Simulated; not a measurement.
`FCO[SiH2][SiH3]` and `O[SiH2]OCF` differ in one atom or group.

PBE0-D4/def2-TZVP geometries, multiplicity 1. Each molecule was computed in one conformer, which needn't be the lowest.

```json
{"property": "HOMO energy (ωB97M-V/def2-TZVPP) / eV", "`FCO[SiH2][SiH3]`": "-10.18"}
{"property": "LUMO energy (B3LYP/def2-TZVPP) / eV", "`FCO[SiH2][SiH3]`": "-0.57"}
{"property": "size of the dipole moment (PBE/def2-TZVPP) / D", "`FCO[SiH2][SiH3]`": "1.14"}
{"property": "HOMO–LUMO gap (PBE0/def2-TZVPP) / eV", "`FCO[SiH2][SiH3]`": "7.68"}
{"property": "size of the dipole moment (ωB97M-V/def2-TZVPP) / D", "`FCO[SiH2][SiH3]`": "1.24"}
{"property": "HOMO–LUMO gap (ωB97M-V/def2-TZVPP) / eV", "`FCO[SiH2][SiH3]`": "11.57"}
```

Q: Give the same properties after the change, and the shifts. (An estimate is asked.)

A: Computed: 
```
                                          property  `O[SiH2]OCF`  shift
             HOMO energy (ωB97M-V/def2-TZVPP) / eV        -11.26  -1.08
               LUMO energy (B3LYP/def2-TZVPP) / eV         -0.02   0.55
    size of the dipole moment (PBE/def2-TZVPP) / D          2.37   1.23
              HOMO–LUMO gap (PBE0/def2-TZVPP) / eV          9.20   1.52
size of the dipole moment (ωB97M-V/def2-TZVPP) / D          2.48   1.24
           HOMO–LUMO gap (ωB97M-V/def2-TZVPP) / eV         13.12   1.55
```

With PBE0 the HOMO falls by 0.80 eV and the LUMO rises by 0.72 eV, so the gap widens by about 1.52 eV. PBE moves the HOMO by -0.44 eV and ωB97M-V by -1.08 eV. Dipoles are sizes alone; their direction can turn.

B3LYP here is the variant with VWN-RPA as its local correlation; programs differ in this.

Positive LUMOs are unbound, so they and the gaps depend on the basis.

Wall-clock times of runs on species here (10 to 12 atoms): PBE0-D4/def2-TZVPP single point (2 runs), 3.4 to 3.9 s each; wB97M-V/def2-TZVPP single point (2 runs), 13 to 15 s each; PBE0-D4/def2-TZVP relaxation (2 runs), 45 s to 2.8 min each. They ran on 4 threads of Arm Neoverse N1 or Arm Neoverse V1. The hosts were shared, and the program was a development build.
